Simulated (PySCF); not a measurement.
Changes within a family of molecules, several properties at once.

PySCF, B3LYP/def2-SVPD, density fitting, gas phase; each molecule at its own PBE0-D3(BJ)/def2-SVP geometry, one conformer. Singlet excitations by full TDDFT with frozen cores, triplets by Tamm–Dancoff TDDFT and ionisation energies by ΔSCF, from the lowest of the holes tried. 

Torsions of the conformers computed, which needn't be the lowest (atom-mapped SMILES):
- `[CH3:1][N+:2]([CH3:3])([CH3:4])[AlH2-:5][CH2:6][NH2:7]`: C1–N2–Al5–C6 -74°, N2–Al5–C6–N7 50°, H–N7–C6–Al5 62°, H–N7–C6–Al5 178°
- `[CH3:1][O:2][CH2:3][AlH2-:4][N+:5]([CH3:6])([CH3:7])[CH3:8]`: C1–O2–C3–Al4 180°, O2–C3–Al4–N5 180°, C3–Al4–N5–C6 -179°
- `[CH3:1][N+:2]([CH3:3])([CH3:4])[AlH2-:5][CH2:6][SiH3:7]`: C1–N2–Al5–C6 169°, N2–Al5–C6–Si7 53°
- `[CH3:1][N+:2]([CH3:3])([CH3:4])[AlH2-:5][CH:6]([F:7])[F:8]`: C1–N2–Al5–C6 -61°, N2–Al5–C6–F7 -61°
- `[CH3:1][N+:2]([CH3:3])([CH3:4])[AlH2-:5][O:6][SiH3:7]`: C1–N2–Al5–O6 60°, N2–Al5–O6–Si7 173°
- `[CH3:1][O:2][AlH2-:3][N+:4]([CH3:5])([CH3:6])[CH3:7]`: C1–O2–Al3–N4 158°, O2–Al3–N4–C5 180°
- `[CH3:1][N+:2]([CH3:3])([CH3:4])[AlH2-:5][O:6][GeH3:7]`: C1–N2–Al5–O6 59°, N2–Al5–O6–Ge7 -179°

Reference: `C[N+](C)(C)[AlH2-][CH2]N`, with HOMO energy -6.07 eV, LUMO energy 0.11 eV, lowest singlet excitation 5.38 eV, lowest triplet excitation 5.20 eV, mean polarisability 99.6 au, dipole moment 3.75 D and vertical ionisation energy 8.27 eV.

Changes against it:

```tsv
molecule	Δ HOMO energy (eV)	Δ LUMO energy (eV)	Δ lowest singlet excitation (eV)	Δ lowest triplet excitation (eV)	Δ mean polarisability (au)	Δ dipole moment (D)	Δ vertical ionisation energy (eV)
C[N+](C)(C)[AlH2-][CH](F)F	-0.90	-0.21	+0.72	+0.64	-10.0	+0.80	+1.04
C[N+](C)(C)[AlH2-][O][SiH3]	-0.98	-0.20	+0.85	+0.83	+5.8	+1.45	+0.81
C[O][AlH2-][N+](C)(C)C	-0.49	-0.06	+0.54	+0.57	-6.4	+0.54	+0.40
C[N+](C)(C)[AlH2-][O][GeH3]	-0.77	-0.14	+0.64	+0.57	+10.3	+0.79	+0.58
```

Rows whose labels were lost:

| row | Δ HOMO energy (eV) | Δ LUMO energy (eV) | Δ lowest singlet excitation (eV) | Δ lowest triplet excitation (eV) | Δ mean polarisability (au) | Δ dipole moment (D) | Δ vertical ionisation energy (eV) |
| --- | --- | --- | --- | --- | --- | --- | --- |
| P | -0.93 | -0.17 | +0.86 | +0.90 | +18.2 | +0.85 | +0.71 |
| Q | -0.59 | -0.20 | +0.47 | +0.55 | +9.2 | +1.91 | +0.48 |

Which row belongs to which of `CO[CH2][AlH2-][N+](C)(C)C` and `C[N+](C)(C)[AlH2-][CH2][SiH3]`?

P = `C[N+](C)(C)[AlH2-][CH2][SiH3]` and Q = `CO[CH2][AlH2-][N+](C)(C)C`. P and Q are told apart most clearly by the mean polarisability (+18.2 against +9.2 au).

Cost: 7 timed runs behind this (TDDFT B3LYP/def2-SVPD; inputs of 20 to 24 atoms) took 5.4 to 14 min of wall time each (median 11 min), on one thread of Arm Neoverse N1 or Arm Neoverse V2. The hosts were shared with other jobs.
